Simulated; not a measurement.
Born–Oppenheimer molecular dynamics of CH10FNOSi (15 atoms, charge 0, multiplicity 1). It starts from a rough guess of a transition structure, not a stationary point.

These are results of UHF/STO-3G, not measurements.

```json
{
 "ensemble": "NVE (velocity Verlet)",
 "time step": "0.5 fs",
 "steps asked": "150",
 "starting velocities drawn for": "100 K",
 "seed": "964799"
}
```

Frames 1 fs apart, positions in Å, forces in eV/Å.

Velocities at 30.0 fs (Å/ps):

```
Si -4.36 -1.38 -6.38
H -68.98 146.11 6.46
O -0.44 0.79 1.15
C 8.06 1.77 6.75
H -9.93 -0.62 -2.75
H 10.32 -35.79 14.51
H -4.19 81.03 -5.57
F 3.84 -2.34 -3.60
H 52.50 10.11 96.23
N -1.48 -10.37 0.56
H 3.13 -2.81 15.81
H 2.69 7.90 9.59
H -5.66 -8.48 10.85
H -43.54 -14.72 22.96
H 44.16 10.21 -28.77
```

```xyz
15
Properties=species:S:1:pos:R:3:forces:R:3 time_fs=30.0 energy_less_start_eV=-2.893 T=1804
Si -0.341 0.958 0.145 -0.63 -2.42 -0.34
H 0.241 -0.373 -0.119 -0.84 0.91 0.24
O -1.486 0.990 -1.146 0.79 0.72 -0.70
C -0.869 0.957 -2.429 0.57 -0.57 -0.10
H 0.705 1.829 -0.228 -0.16 0.93 0.21
H -1.413 1.124 1.096 0.65 0.24 0.07
H 0.749 -0.418 1.893 0.06 4.67 0.06
F 0.650 0.677 1.841 0.33 -4.67 -0.16
H 0.754 -2.427 1.278 -1.84 -1.72 -2.67
N 1.079 -1.812 1.970 3.76 -0.18 3.68
H -0.328 0.016 -2.596 0.30 0.07 0.14
H -0.152 1.770 -2.637 -0.15 -0.11 0.36
H -1.573 0.982 -3.251 -0.84 0.28 -0.02
H 2.186 -1.966 1.839 -3.90 0.65 1.57
H 0.699 -2.258 2.898 1.91 1.22 -2.34
15
Properties=species:S:1:pos:R:3:forces:R:3 time_fs=31.0 energy_less_start_eV=-2.927 T=1820
Si -0.345 0.956 0.139 -2.82 2.08 0.15
H 0.171 -0.227 -0.112 1.34 -3.85 -0.45
O -1.486 0.991 -1.145 0.53 0.89 -0.74
C -0.860 0.959 -2.422 0.07 -0.64 -0.28
H 0.694 1.833 -0.229 -0.10 1.01 0.31
H -1.399 1.089 1.110 0.61 0.31 0.05
H 0.745 -0.318 1.887 0.26 1.44 0.24
F 0.654 0.673 1.837 0.36 -1.48 0.05
H 0.795 -2.430 1.355 -3.91 -5.68 -6.89
N 1.079 -1.822 1.972 4.61 4.56 5.82
H -0.323 0.014 -2.579 0.35 0.13 0.07
H -0.151 1.777 -2.626 -0.13 -0.14 0.27
H -1.582 0.975 -3.240 -0.45 0.30 0.16
H 2.126 -1.978 1.869 -1.48 0.67 1.20
H 0.751 -2.243 2.861 0.77 0.40 0.05
15
Properties=species:S:1:pos:R:3:forces:R:3 time_fs=32.0 energy_less_start_eV=-1.917 T=1225
Si -0.351 0.955 0.133 -5.28 7.94 1.19
H 0.113 -0.120 -0.110 4.08 -9.80 -1.55
O -1.486 0.992 -1.145 0.27 1.02 -0.74
C -0.852 0.960 -2.416 -0.52 -0.72 -0.48
H 0.683 1.846 -0.228 -0.14 0.96 0.41
H -1.380 1.058 1.126 0.45 0.39 0.06
H 0.744 -0.206 1.885 0.98 -6.81 0.72
F 0.658 0.669 1.833 -0.20 6.68 -0.24
H 0.800 -2.484 1.371 -3.04 -4.09 -5.02
N 1.082 -1.829 1.978 0.83 4.75 1.06
H -0.315 0.013 -2.562 0.36 0.18 -0.02
H -0.150 1.783 -2.612 -0.06 -0.10 0.16
H -1.596 0.970 -3.228 0.02 0.29 0.35
H 2.053 -1.983 1.910 3.06 0.31 0.49
H 0.810 -2.224 2.824 -0.82 -1.00 3.63
15
Properties=species:S:1:pos:R:3:forces:R:3 time_fs=33.0 energy_less_start_eV=-1.230 T=844
Si -0.358 0.957 0.127 -5.32 9.05 1.54
H 0.094 -0.103 -0.121 4.69 -10.87 -1.79
O -1.486 0.995 -1.145 0.04 1.09 -0.72
C -0.844 0.960 -2.409 -1.02 -0.77 -0.56
H 0.669 1.869 -0.223 -0.25 0.78 0.46
H -1.357 1.030 1.142 0.16 0.47 0.08
H 0.752 -0.160 1.889 1.56 -12.27 1.15
F 0.662 0.669 1.830 -0.69 12.09 -0.65
H 0.777 -2.576 1.340 -0.69 0.60 -0.43
N 1.086 -1.833 1.984 -4.51 1.50 -4.68
H -0.304 0.013 -2.546 0.34 0.21 -0.12
H -0.150 1.788 -2.597 0.02 -0.03 0.03
H -1.609 0.969 -3.212 0.43 0.25 0.42
H 2.010 -1.986 1.956 7.14 -0.25 -0.28
H 0.862 -2.214 2.822 -1.89 -1.85 5.55
15
Properties=species:S:1:pos:R:3:forces:R:3 time_fs=34.0 energy_less_start_eV=-2.681 T=1668
Si -0.367 0.962 0.121 -2.44 3.83 0.72
H 0.117 -0.185 -0.150 2.48 -5.50 -0.71
O -1.486 0.997 -1.145 -0.13 1.07 -0.65
C -0.837 0.960 -2.404 -1.28 -0.73 -0.50
H 0.654 1.899 -0.213 -0.41 0.52 0.46
H -1.332 1.007 1.158 -0.21 0.53 0.09
H 0.774 -0.220 1.903 0.68 -4.56 0.52
F 0.666 0.674 1.826 0.20 4.46 -0.14
H 0.748 -2.663 1.303 0.89 3.44 2.27
N 1.086 -1.836 1.988 -4.71 -2.35 -4.57
H -0.289 0.016 -2.530 0.27 0.22 -0.20
H -0.149 1.793 -2.581 0.07 0.03 -0.09
H -1.619 0.970 -3.192 0.65 0.20 0.30
H 2.031 -1.990 2.000 5.65 -0.15 -0.75
H 0.896 -2.222 2.870 -1.72 -0.99 3.26
15
Properties=species:S:1:pos:R:3:forces:R:3 time_fs=35.0 energy_less_start_eV=-3.146 T=1949
Si -0.377 0.968 0.116 0.51 -1.44 0.18
H 0.164 -0.321 -0.185 0.20 -0.01 0.33
O -1.486 1.001 -1.146 -0.23 0.95 -0.54
C -0.831 0.960 -2.398 -1.23 -0.57 -0.31
H 0.635 1.934 -0.199 -0.55 0.25 0.39
H -1.309 0.988 1.176 -0.57 0.57 0.02
H 0.803 -0.326 1.923 -0.37 2.79 -0.34
F 0.670 0.681 1.821 1.16 -2.81 0.43
H 0.725 -2.718 1.288 1.56 4.40 3.17
N 1.084 -1.840 1.988 -0.93 -5.33 -1.16
H -0.272 0.021 -2.516 0.18 0.20 -0.27
H -0.148 1.798 -2.567 0.08 0.03 -0.17
H -1.622 0.972 -3.170 0.65 0.12 -0.02
H 2.104 -1.996 2.036 0.66 0.39 -1.12
H 0.914 -2.238 2.948 -1.12 0.44 -0.58
15
Properties=species:S:1:pos:R:3:forces:R:3 time_fs=36.0 energy_less_start_eV=-2.150 T=1374
Si -0.387 0.973 0.111 2.27 -4.20 0.37
H 0.213 -0.458 -0.217 -1.08 3.04 0.83
O -1.486 1.005 -1.147 -0.31 0.78 -0.42
C -0.826 0.958 -2.393 -0.90 -0.31 -0.09
H 0.610 1.971 -0.181 -0.63 0.02 0.29
H -1.292 0.976 1.194 -0.82 0.59 -0.12
H 0.829 -0.407 1.939 -0.90 5.49 -0.84
F 0.674 0.687 1.818 1.56 -5.51 0.57
H 0.718 -2.732 1.302 1.64 4.22 3.01
N 1.081 -1.848 1.988 2.37 -6.30 2.02
H -0.253 0.028 -2.505 0.08 0.16 -0.31
H -0.147 1.803 -2.553 0.03 -0.01 -0.22
H -1.619 0.976 -3.148 0.46 0.04 -0.46
H 2.184 -1.998 2.062 -3.09 0.67 -1.40
H 0.921 -2.250 3.021 -0.68 1.32 -3.23
15
Properties=species:S:1:pos:R:3:forces:R:3 time_fs=37.0 energy_less_start_eV=-1.281 T=864
Si -0.396 0.977 0.106 3.02 -5.27 0.83
H 0.253 -0.567 -0.242 -1.64 4.42 1.00
O -1.486 1.009 -1.148 -0.40 0.59 -0.32
C -0.822 0.957 -2.389 -0.43 0.00 0.08
H 0.580 2.009 -0.161 -0.64 -0.16 0.20
H -1.282 0.968 1.210 -0.88 0.57 -0.33
H 0.846 -0.438 1.947 -1.11 6.07 -1.05
F 0.679 0.690 1.814 1.69 -6.18 0.57
H 0.726 -2.706 1.344 1.20 2.88 1.94
N 1.079 -1.861 1.989 4.36 -5.07 4.41
H -0.233 0.036 -2.497 -0.04 0.09 -0.31
H -0.145 1.808 -2.542 -0.05 -0.09 -0.24
H -1.612 0.981 -3.130 0.19 -0.04 -0.90
H 2.236 -1.994 2.074 -4.82 0.62 -1.50
H 0.922 -2.251 3.064 -0.45 1.56 -4.37
15
Properties=species:S:1:pos:R:3:forces:R:3 time_fs=38.0 energy_less_start_eV=-1.232 T=831
Si -0.404 0.980 0.101 3.08 -5.54 1.18
H 0.278 -0.635 -0.257 -1.85 4.99 1.06
O -1.486 1.014 -1.150 -0.53 0.42 -0.26
C -0.818 0.955 -2.384 -0.06 0.30 0.05
H 0.543 2.045 -0.138 -0.55 -0.29 0.15
H -1.281 0.967 1.223 -0.76 0.53 -0.55
H 0.852 -0.411 1.946 -1.09 5.63 -1.02
F 0.685 0.691 1.811 1.73 -5.90 0.60
H 0.745 -2.653 1.404 0.01 -0.19 -0.40
N 1.080 -1.877 1.993 5.70 -1.45 6.55
H -0.214 0.045 -2.491 -0.14 0.01 -0.28
H -0.143 1.812 -2.533 -0.11 -0.14 -0.24
H -1.603 0.985 -3.121 0.00 -0.11 -1.15
H 2.243 -1.984 2.072 -5.07 0.39 -1.45
H 0.918 -2.236 3.067 -0.36 1.35 -4.23
15
Properties=species:S:1:pos:R:3:forces:R:3 time_fs=39.0 energy_less_start_eV=-1.720 T=1116
Si -0.411 0.980 0.097 2.75 -5.48 1.34
H 0.284 -0.654 -0.262 -1.89 5.19 1.10
O -1.487 1.019 -1.151 -0.69 0.28 -0.27
C -0.814 0.954 -2.379 0.05 0.55 -0.24
H 0.501 2.079 -0.115 -0.39 -0.37 0.13
H -1.287 0.970 1.231 -0.53 0.45 -0.73
H 0.849 -0.331 1.935 -0.72 3.44 -0.65
F 0.692 0.688 1.808 1.50 -3.82 0.50
H 0.763 -2.603 1.460 -1.81 -4.36 -3.62
N 1.086 -1.893 2.002 6.31 3.67 7.84
H -0.196 0.054 -2.489 -0.22 -0.08 -0.23
H -0.143 1.815 -2.527 -0.12 -0.14 -0.22
H -1.593 0.987 -3.122 0.03 -0.19 -1.11
H 2.202 -1.970 2.057 -3.81 0.11 -1.23
H 0.911 -2.209 3.029 -0.45 0.75 -2.60
15
Properties=species:S:1:pos:R:3:forces:R:3 time_fs=40.0 energy_less_start_eV=-2.170 T=1371
Si -0.417 0.979 0.093 2.28 -5.16 1.48
H 0.273 -0.625 -0.256 -1.79 5.08 1.11
O -1.488 1.025 -1.153 -0.88 0.17 -0.36
C -0.810 0.953 -2.374 -0.10 0.71 -0.77
H 0.456 2.108 -0.089 -0.17 -0.40 0.10
H -1.298 0.978 1.232 -0.29 0.33 -0.82
H 0.839 -0.220 1.918 0.36 -3.08 0.30
F 0.700 0.683 1.805 0.52 2.65 -0.19
H 0.765 -2.593 1.482 -2.46 -5.36 -4.56
N 1.095 -1.907 2.015 3.69 5.97 4.61
H -0.180 0.062 -2.488 -0.28 -0.15 -0.16
H -0.144 1.817 -2.522 -0.08 -0.08 -0.20
H -1.584 0.989 -3.134 0.25 -0.25 -0.80
H 2.126 -1.956 2.029 -0.16 -0.16 -0.84
H 0.899 -2.175 2.968 -0.88 -0.27 1.10
15
Properties=species:S:1:pos:R:3:forces:R:3 time_fs=41.0 energy_less_start_eV=-1.879 T=1217
Si -0.422 0.976 0.089 1.76 -4.42 1.74
H 0.244 -0.547 -0.240 -1.49 4.48 1.03
O -1.490 1.030 -1.155 -1.06 0.08 -0.53
C -0.806 0.953 -2.370 -0.36 0.77 -1.38
H 0.408 2.134 -0.063 0.05 -0.39 0.05
H -1.312 0.988 1.225 -0.13 0.19 -0.81
H 0.833 -0.141 1.904 1.73 -11.84 1.48
F 0.707 0.680 1.802 -0.85 11.38 -1.24
H 0.745 -2.631 1.463 -0.91 -1.75 -1.84
N 1.107 -1.918 2.032 -3.19 3.66 -2.99
H -0.166 0.070 -2.489 -0.32 -0.20 -0.07
H -0.145 1.818 -2.520 0.00 0.01 -0.18
H -1.572 0.987 -3.154 0.51 -0.29 -0.33
H 2.050 -1.942 1.994 5.84 -0.34 -0.57
H 0.878 -2.143 2.919 -1.60 -1.35 5.64
```

Of the whole run (75 fs, mean temperature of the second half 1358 K): The conserved energy stayed within 3.6 meV per atom of its start (net change -1.6 meV per atom), so there is no drift, though single steps change it by up to 38 meV in the whole system, a sign of fast motions only just resolved. The system heated up, since it started high on the potential surface and ran downhill. A run of 0.075 ps of so small a system gives no equilibrium averages. The orbitals stay closed-shell, which can raise the energy where a bond breaks towards radicals; this wasn't checked here. Limits of this set-up: minimal basis.

Run time: 9.4 min on 1 CPU thread of a shared host.
